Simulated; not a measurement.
The numbers below are computed, except where a source is named.
All-electron atom: Cf85+ in [Ne] 3s2 3p1. Code: a radial shooting solver on a logarithmic mesh with Libxc functionals. Model: scalar-relativistic Kohn-Sham, PBE, spin-polarised, spherical densities, point nucleus; open shells are filled with parallel spins first (spin-orbit coupling, left out, can overturn this in heavy ions).

Radial electron density D(r) = 4 pi r^2 rho(r):

```
   r/bohr * D(r) (the largest magnitude, 167, reaches the edge; | marks zero)
 0.001487 |               *
 0.001845 |                   *
 0.002272 |                        *
  0.00282 |                             *
   0.0035 |                                   *
 0.004309 |                                        *
 0.005348 |                                            *
 0.006637 |                                              *
 0.008171 |                                              *
  0.01014 |                                           *
  0.01259 |                                       *
   0.0155 |                                     *
  0.01923 |                                     *
  0.02368 |                                          *
  0.02939 |                                                 *
  0.03648 |                                                      *
  0.04491 |                                                   *
  0.05574 |                                       *
  0.06917 |                        *
  0.08517 |               *
   0.1057 |            *
   0.1312 |         *
   0.1615 |     *
   0.2005 | *
   0.2468 *
   0.3063 *
   0.3802 *
```

D(r) has 2 maxima, at r = 0.00725, 0.0377 bohr, and minima at 0.0169 bohr, inside which lie 1.92 electrons.

Cost: the calculation behind this took 0.14 s of wall time on one thread (processor not recorded).
